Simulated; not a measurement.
Cost and result for the atomization energy of CH5BOSSi (10 atoms, 9 bonds).

```xyz
10

O     1.954    0.336    0.870
C     0.718    0.002    0.489
S    -0.478   -0.141    1.753
B     0.409   -0.358   -0.923
Si   -1.394   -0.252   -1.422
H     2.030    0.348    1.831
H    -0.100    0.932    2.488
H     1.279   -0.596   -1.705
H    -2.506    0.288   -0.599
H    -1.913   -0.558   -2.782
```

Charge 0, multiplicity 1. The bonds changed during the relaxation, so this is another structure than the one it started from. Geometry: relaxed with PBE0-D4/def2-TZVP. It is one conformer, not always the lowest. Program: an electronic-structure code. All runs use 4 threads of an Arm Neoverse V2 on a shared host. Times are those of one run each, without the atoms' runs, and a repeat can differ threefold. Electronic energies, without spin–orbit coupling; frozen cores. CCSD(T)/CBS adds CCSD(T) − MP2 in def2-TZVPP to the MP2 limit, and its time is that of the two runs behind it. T1 = 0.017; the RHF reference is unstable towards UHF.

CCSD(T)/CBS is a level of theory with its own doubt, some kJ/mol a heavy atom from the limit and from the frozen cores, so smaller differences don't rank the functionals.

| level | functions | wall time | atomization (kcal/mol) | difference from CCSD(T)/CBS | per bond |
| --- | --- | --- | --- | --- | --- |
| LDA (SPW92)/def2-TZVPP | 247 | 1.2 s | 945.4 | 144.7 | 16.1 |
| revPBE-D4/def2-TZVPP | 247 | 2.1 s | 810.8 | 10.1 | 1.1 |
| PBE-D4/def2-TZVPP (with forces) | 247 | 2.4 s | 832.3 | 31.6 | 3.5 |
| BHLYP-D4/def2-TZVPP | 247 | 3 s | 772.4 | -28.3 | -3.1 |
| CAM-B3LYP-D4/def2-TZVPP | 247 | 3.2 s | 802.5 | 1.8 | 0.2 |
| CCSD(T)/def2-SVP | 103 | 3.3 s | 749.0 | -51.7 | -5.7 |
| r2SCAN-D4/def2-TZVPP (with forces) | 247 | 4.5 s | 814.6 | 13.9 | 1.6 |
| r2SCANh-D4/def2-TZVPP | 247 | 4.7 s | 806.3 | 5.6 | 0.6 |
| ωB97X-V/def2-TZVPP | 247 | 7 s | 802.5 | 1.8 | 0.2 |
| B97M-V/def2-TZVPP | 247 | 7.5 s | 814.7 | 14.0 | 1.6 |
| MP2/def2-QZVPP | 461 | 20 s | 808.6 | 7.9 | 0.9 |
| CCSD(T)/def2-TZVPP | 247 | 100 s | 777.1 | -23.6 | -2.6 |
| CCSD(T)/CBS(def2) | – | 120 s | 800.7 | 0.0 | 0.0 |

At CCSD(T), def2-SVP lies −51.6 kcal/mol from the extrapolated value and def2-TZVPP −23.6 kcal/mol: correlation converges slowly with the basis, and small sets miss more of it in the bonded molecule than in its fragments. From r2SCAN to r2SCAN0 (25 % exact exchange), in def2-TZVPP and without D4, the atomization energy moves by −20.5 kcal/mol: exact exchange takes away binding that semilocal exchange gives to molecules. Leaving LDA and LC-ωPBE aside and taking each functional with its dispersion term where it has one, the values spread over 59.9 kcal/mol, from BHLYP-D4 to PBE-D4. LDA lies +119.3 kcal/mol from PBE without D4, its usual overbinding.
